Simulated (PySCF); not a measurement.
PySCF input for Al(Me)2 (C2H6Al), SMILES [CH3][Al+][CH3], charge +1, B3LYP/def2-TZVPD. Coordinates come from a TPSSh-D3(BJ)/def2-TZVP optimisation. The multiplicity is an assumed one; other spin states were not compared. The isomer is the one that the SMILES or the coordinates give; other isomers of the formula were not compared.

```python
import numpy as np
from pyscf import gto, scf, dft, lo
from pyscf.data import radii
from pyscf.prop.polarizability import rks as pol

mol = gto.M(
    atom='''
    Al   -0.00000000    0.00000000    0.00000000
    C    -0.00000000   -0.00000000   -1.91400640
    H     0.88896182    0.51324235   -2.29377835
    H    -0.88896181    0.51324235   -2.29377835
    H     0.00000001   -1.02648468   -2.29377836
    C     0.00000000    0.00000000    1.91400640
    H     0.88896181   -0.51324235    2.29377835
    H    -0.88896182   -0.51324235    2.29377835
    H    -0.00000001    1.02648468    2.29377836
    ''',
    basis='def2-TZVPD',
    charge=1,
    spin=0,
    symmetry=True,
    max_memory=1600,
    verbose=4,
)
mf = dft.RKS(mol, xc='b3lyp').density_fit(auxbasis='def2-universal-jkfit')
mf.grids.level = 3
mf.conv_tol = 1e-10
mf.max_cycle = 100
mf.kernel()
mf.analyze()

# [left out here: the lines that compute and print the populations, bond orders and multipoles]
```

It prints:

```
PySCF version 2.14.0

[INPUT] verbose = 4
[INPUT] num. atoms = 9
[INPUT] num. electrons = 30
[INPUT] charge = 1
[INPUT] spin (= nelec alpha-beta = 2S) = 0
[INPUT] symmetry True subgroup None
[INPUT] Mole.unit = angstrom
[INPUT] Symbol           X                Y                Z      unit          X                Y                Z       unit  Magmom
[INPUT]  1 Al     0.000000000000   0.000000000000   0.000000000000 AA    0.000000000000   0.000000000000   0.000000000000 Bohr   0.0
[INPUT]  2 C      0.000000000000   0.000000000000  -1.914006400000 AA    0.000000000000   0.000000000000  -3.616947896665 Bohr   0.0
[INPUT]  3 H      0.888961820000   0.513242350000  -2.293778350000 AA    1.679894374995   0.969887477028  -4.334612871957 Bohr   0.0
[INPUT]  4 H     -0.888961810000   0.513242350000  -2.293778350000 AA   -1.679894356098   0.969887477028  -4.334612871957 Bohr   0.0
[INPUT]  5 H      0.000000010000  -1.026484680000  -2.293778360000 AA    0.000000018897  -1.939774916262  -4.334612890854 Bohr   0.0
[INPUT]  6 C      0.000000000000   0.000000000000   1.914006400000 AA    0.000000000000   0.000000000000   3.616947896665 Bohr   0.0
[INPUT]  7 H      0.888961810000  -0.513242350000   2.293778350000 AA    1.679894356098  -0.969887477028   4.334612871957 Bohr   0.0
[INPUT]  8 H     -0.888961820000  -0.513242350000   2.293778350000 AA   -1.679894374995  -0.969887477028   4.334612871957 Bohr   0.0
[INPUT]  9 H     -0.000000010000   1.026484680000   2.293778360000 AA   -0.000000018897   1.939774916262   4.334612890854 Bohr   0.0

nuclear repulsion = 89.1131944096086
point group symmetry = D3d, use subgroup C2h
symmetry origin: [ 2.11848426e-18  0.00000000e+00 -2.86509168e-17]
symmetry axis x: [-0.00000000e+00  1.00000000e+00  9.84148772e-10]
symmetry axis y: [-1.26783163e-09 -9.84148772e-10  1.00000000e+00]
symmetry axis z: [ 1.00000000e+00 -1.24773494e-18  1.26783163e-09]
num. orbitals of irrep Ag = 56
num. orbitals of irrep Bg = 29
num. orbitals of irrep Au = 31
[...]
MO #120 (Ag #41), energy= 1.85168876558319 occ= 0
MO #121 (Bu #38), energy= 1.92865147703449 occ= 0
MO #122 (Ag #42), energy= 1.98693518603017 occ= 0
MO #123 (Bu #39), energy= 2.02293702991678 occ= 0
MO #124 (Au #22), energy= 2.0229423768604 occ= 0
MO #125 (Bg #22), energy= 2.08506478331876 occ= 0
MO #126 (Ag #43), energy= 2.08506619355987 occ= 0
MO #127 (Bu #40), energy= 2.19113619929701 occ= 0
MO #128 (Ag #44), energy= 2.25460487893549 occ= 0
MO #129 (Au #23), energy= 2.27178764073489 occ= 0
MO #130 (Bu #41), energy= 2.27179334551682 occ= 0
MO #131 (Bg #23), energy= 2.32857445351002 occ= 0
MO #132 (Ag #45), energy= 2.32858080036236 occ= 0
MO #133 (Au #24), energy= 2.47253356084296 occ= 0
MO #134 (Bu #42), energy= 2.47253364684776 occ= 0
MO #135 (Bg #24), energy= 2.48638078097399 occ= 0
MO #136 (Ag #46), energy= 2.48638180562656 occ= 0
MO #137 (Au #25), energy= 2.49960319585972 occ= 0
MO #138 (Bu #43), energy= 2.49960913137296 occ= 0
MO #139 (Bu #44), energy= 2.70250190110493 occ= 0
MO #140 (Ag #47), energy= 2.73052050655164 occ= 0
MO #141 (Bg #25), energy= 2.98361178555512 occ= 0
MO #142 (Ag #48), energy= 2.98361685101676 occ= 0
MO #143 (Bu #45), energy= 3.00841933577294 occ= 0
MO #144 (Au #26), energy= 3.00856971979228 occ= 0
MO #145 (Bu #46), energy= 3.00857533859375 occ= 0
MO #146 (Bg #26), energy= 3.06874826789675 occ= 0
MO #147 (Ag #49), energy= 3.06874901578421 occ= 0
MO #148 (Ag #50), energy= 3.09635904123734 occ= 0
MO #149 (Bg #27), energy= 3.14381786772175 occ= 0
MO #150 (Au #27), energy= 3.15816578933649 occ= 0
MO #151 (Au #28), energy= 3.22621448173301 occ= 0
MO #152 (Bu #47), energy= 3.22621495667599 occ= 0
MO #153 (Bu #48), energy= 3.29808183415426 occ= 0
MO #154 (Ag #51), energy= 3.4225359468415 occ= 0
MO #155 (Bg #28), energy= 3.42253739851258 occ= 0
MO #156 (Ag #52), energy= 3.45733957697631 occ= 0
MO #157 (Bu #49), energy= 3.50416610734492 occ= 0
MO #158 (Au #29), energy= 3.50416683240456 occ= 0
MO #159 (Bu #50), energy= 3.67708093951521 occ= 0
MO #160 (Bg #29), energy= 4.13182026137614 occ= 0
MO #161 (Ag #53), energy= 4.13182072342699 occ= 0
MO #162 (Au #30), energy= 4.15851214366524 occ= 0
MO #163 (Bu #51), energy= 4.15851365986508 occ= 0
MO #164 (Ag #54), energy= 4.3236167433226 occ= 0
MO #165 (Bu #52), energy= 4.32985498811095 occ= 0
MO #166 (Ag #55), energy= 7.54315132875554 occ= 0
MO #167 (Au #31), energy= 9.16525052405602 occ= 0
MO #168 (Bu #53), energy= 9.16525082513231 occ= 0
MO #169 (Bu #54), energy= 10.1565164700205 occ= 0
MO #170 (Ag #56), energy= 22.1011023771917 occ= 0
MO #171 (Bu #55), energy= 22.2091695301725 occ= 0
 ** Mulliken pop on meta-lowdin orthogonal AOs  **
 ** Mulliken pop  **
pop of  0 Al 1s           1.99997
pop of  0 Al 2s           1.99939
pop of  0 Al 3s           0.96923
pop of  0 Al 4s           0.00684
pop of  0 Al 5s           0.00026
pop of  0 Al 6s           0.00029
pop of  0 Al 2px          1.99974
pop of  0 Al 2py          1.99974
pop of  0 Al 2pz          1.99986
pop of  0 Al 3px          0.10495
pop of  0 Al 3py          0.10495
pop of  0 Al 3pz          0.64087
pop of  0 Al 4px          0.00258
pop of  0 Al 4py          0.00258
pop of  0 Al 4pz          0.00931
pop of  0 Al 5px          0.00039
pop of  0 Al 5py          0.00039
pop of  0 Al 5pz          0.00024
pop of  0 Al 6px          0.00008
pop of  0 Al 6py          0.00008
pop of  0 Al 6pz          0.00066
pop of  0 Al 3dxy         0.00012
pop of  0 Al 3dyz         0.00116
pop of  0 Al 3dz^2        0.00344
pop of  0 Al 3dxz         0.00116
pop of  0 Al 3dx2-y2      0.00012
pop of  0 Al 4dxy         0.00001
pop of  0 Al 4dyz         0.00035
pop of  0 Al 4dz^2        0.00015
pop of  0 Al 4dxz         0.00035
pop of  0 Al 4dx2-y2      0.00001
pop of  0 Al 5dxy         0.00000
pop of  0 Al 5dyz         0.00159
pop of  0 Al 5dz^2        0.00030
pop of  0 Al 5dxz         0.00159
pop of  0 Al 5dx2-y2      0.00000
pop of  0 Al 4f-3         0.00002
pop of  0 Al 4f-2         0.00013
pop of  0 Al 4f-1         0.00006
pop of  0 Al 4f+0         0.00075
pop of  0 Al 4f+1         0.00006
pop of  0 Al 4f+2         0.00013
pop of  0 Al 4f+3         0.00000
pop of  1 C 1s            1.99988
pop of  1 C 2s            1.07705
pop of  1 C 3s            0.00138
pop of  1 C 4s            0.00253
pop of  1 C 5s            0.00037
pop of  1 C 6s            0.00011
pop of  1 C 2px           1.15859
pop of  1 C 2py           1.15859
pop of  1 C 2pz           1.19500
pop of  1 C 3px           0.00073
pop of  1 C 3py           0.00073
pop of  1 C 3pz           0.00158
pop of  1 C 4px           0.00006
pop of  1 C 4py           0.00006
pop of  1 C 4pz           0.00025
pop of  1 C 3dxy          0.00131
pop of  1 C 3dyz          0.00004
pop of  1 C 3dz^2         0.00197
pop of  1 C 3dxz          0.00004
pop of  1 C 3dx2-y2       0.00131
pop of  1 C 4dxy          0.00015
pop of  1 C 4dyz          0.00093
pop of  1 C 4dz^2         0.00031
pop of  1 C 4dxz          0.00093
pop of  1 C 4dx2-y2       0.00015
pop of  1 C 5dxy          0.00009
pop of  1 C 5dyz          0.00007
pop of  1 C 5dz^2         0.00014
pop of  1 C 5dxz          0.00007
pop of  1 C 5dx2-y2       0.00009
pop of  1 C 4f-3          0.00120
pop of  1 C 4f-2          0.00003
pop of  1 C 4f-1          0.00000
pop of  1 C 4f+0          0.00114
pop of  1 C 4f+1          0.00000
pop of  1 C 4f+2          0.00003
pop of  1 C 4f+3          0.00000
pop of  2 H 1s            0.81310
pop of  2 H 2s            0.00366
pop of  2 H 3s            0.00279
pop of  2 H 2px           0.00057
pop of  2 H 2py           0.00025
pop of  2 H 2pz           0.00057
pop of  2 H 3px           0.00033
pop of  2 H 3py           0.00041
pop of  2 H 3pz           0.00038
pop of  3 H 1s            0.81310
pop of  3 H 2s            0.00366
pop of  3 H 3s            0.00279
pop of  3 H 2px           0.00057
pop of  3 H 2py           0.00025
pop of  3 H 2pz           0.00057
pop of  3 H 3px           0.00033
pop of  3 H 3py           0.00041
pop of  3 H 3pz           0.00038
pop of  4 H 1s            0.81310
pop of  4 H 2s            0.00366
pop of  4 H 3s            0.00279
pop of  4 H 2px           0.00009
pop of  4 H 2py           0.00073
pop of  4 H 2pz           0.00057
pop of  4 H 3px           0.00045
pop of  4 H 3py           0.00028
pop of  4 H 3pz           0.00038
pop of  5 C 1s            1.99988
pop of  5 C 2s            1.07705
pop of  5 C 3s            0.00138
pop of  5 C 4s            0.00253
pop of  5 C 5s            0.00037
pop of  5 C 6s            0.00011
pop of  5 C 2px           1.15859
pop of  5 C 2py           1.15859
pop of  5 C 2pz           1.19500
pop of  5 C 3px           0.00073
pop of  5 C 3py           0.00073
pop of  5 C 3pz           0.00158
pop of  5 C 4px           0.00006
pop of  5 C 4py           0.00006
pop of  5 C 4pz           0.00025
pop of  5 C 3dxy          0.00131
pop of  5 C 3dyz          0.00004
pop of  5 C 3dz^2         0.00197
pop of  5 C 3dxz          0.00004
pop of  5 C 3dx2-y2       0.00131
pop of  5 C 4dxy          0.00015
pop of  5 C 4dyz          0.00093
pop of  5 C 4dz^2         0.00031
pop of  5 C 4dxz          0.00093
pop of  5 C 4dx2-y2       0.00015
pop of  5 C 5dxy          0.00009
pop of  5 C 5dyz          0.00007
pop of  5 C 5dz^2         0.00014
pop of  5 C 5dxz          0.00007
pop of  5 C 5dx2-y2       0.00009
pop of  5 C 4f-3          0.00120
pop of  5 C 4f-2          0.00003
pop of  5 C 4f-1          0.00000
pop of  5 C 4f+0          0.00114
pop of  5 C 4f+1          0.00000
pop of  5 C 4f+2          0.00003
pop of  5 C 4f+3          0.00000
pop of  6 H 1s            0.81310
pop of  6 H 2s            0.00366
pop of  6 H 3s            0.00279
pop of  6 H 2px           0.00057
pop of  6 H 2py           0.00025
pop of  6 H 2pz           0.00057
pop of  6 H 3px           0.00033
pop of  6 H 3py           0.00041
pop of  6 H 3pz           0.00038
pop of  7 H 1s            0.81310
pop of  7 H 2s            0.00366
pop of  7 H 3s            0.00279
pop of  7 H 2px           0.00057
pop of  7 H 2py           0.00025
pop of  7 H 2pz           0.00057
pop of  7 H 3px           0.00033
pop of  7 H 3py           0.00041
pop of  7 H 3pz           0.00038
pop of  8 H 1s            0.81310
pop of  8 H 2s            0.00366
pop of  8 H 3s            0.00279
pop of  8 H 2px           0.00009
pop of  8 H 2py           0.00073
pop of  8 H 2pz           0.00057
pop of  8 H 3px           0.00045
pop of  8 H 3py           0.00028
pop of  8 H 3pz           0.00038
 [note: PySCF takes these on meta-Lowdin orbitals]
 ** Mulliken atomic charges  **
charge of    0Al =      1.14611
charge of    1C =     -0.60693
charge of    2H =      0.17796
charge of    3H =      0.17796
charge of    4H =      0.17796
charge of    5C =     -0.60693
charge of    6H =      0.17796
charge of    7H =      0.17796
charge of    8H =      0.17796

WARN: System has nonzero charge 1; the dipole moment is origin-dependent.
Location of origin: [0. 0. 0.]

Dipole moment(X, Y, Z, Debye): -0.00000,  0.00000, -0.00000
Mulliken charges [ 0.5728 -0.7043  0.306   0.306   0.3059 -0.7043  0.306   0.306   0.3059] spin [0. 0. 0. 0. 0. 0. 0. 0. 0.]
lowdin charges [ 1.125  -0.154   0.0305  0.0305  0.0305 -0.154   0.0305  0.0305  0.0305] spin [0. 0. 0. 0. 0. 0. 0. 0. 0.]
meta_lowdin charges [ 1.1461 -0.6069  0.178   0.178   0.178  -0.6069  0.178   0.178   0.178 ] spin [0. 0. 0. 0. 0. 0. 0. 0. 0.]
IAO charges [ 1.3263 -0.7865  0.2078  0.2078  0.2078 -0.7865  0.2078  0.2078  0.2078] spin [0. 0. 0. 0. 0. 0. 0. 0. 0.]
bond order Al1-C2: Mayer 0.833, Wiberg (Lowdin) 1.075
bond order Al1-H3: Mayer 0.080, Wiberg (Lowdin) 0.183
bond order C2-H3: Mayer 0.904, Wiberg (Lowdin) 0.958
bond order Al1-H4: Mayer 0.080, Wiberg (Lowdin) 0.183
bond order C2-H4: Mayer 0.904, Wiberg (Lowdin) 0.958
bond order H3-H4: Mayer 0.043, Wiberg (Lowdin) 0.129
bond order Al1-H5: Mayer 0.080, Wiberg (Lowdin) 0.183
bond order C2-H5: Mayer 0.905, Wiberg (Lowdin) 0.958
bond order H3-H5: Mayer 0.043, Wiberg (Lowdin) 0.129
bond order H4-H5: Mayer 0.043, Wiberg (Lowdin) 0.129
bond order Al1-C6: Mayer 0.833, Wiberg (Lowdin) 1.075
bond order C2-C6: Mayer 0.002, Wiberg (Lowdin) 0.147
bond order Al1-H7: Mayer 0.080, Wiberg (Lowdin) 0.183
bond order C6-H7: Mayer 0.904, Wiberg (Lowdin) 0.958
bond order Al1-H8: Mayer 0.080, Wiberg (Lowdin) 0.183
bond order C6-H8: Mayer 0.904, Wiberg (Lowdin) 0.958
bond order H7-H8: Mayer 0.043, Wiberg (Lowdin) 0.129
bond order Al1-H9: Mayer 0.080, Wiberg (Lowdin) 0.183
bond order C6-H9: Mayer 0.905, Wiberg (Lowdin) 0.958
bond order H7-H9: Mayer 0.043, Wiberg (Lowdin) 0.129
bond order H8-H9: Mayer 0.043, Wiberg (Lowdin) 0.129
dipole / D [ 0. -0. -0.] traceless quadrupole (Buckingham) / D A [[-2.4381e+00 -0.0000e+00 -0.0000e+00]
 [-0.0000e+00 -2.4381e+00  1.0000e-04]
 [-0.0000e+00  1.0000e-04  4.8762e+00]]
ESP charges [ 1.1217 -0.7054  0.2145  0.2145  0.2155 -0.7054  0.2145  0.2145  0.2155]
Isotropic polarizability 46.2111796722
Polarizability anisotropy 27.1196154465
```

The calculation finished and met its thresholds.
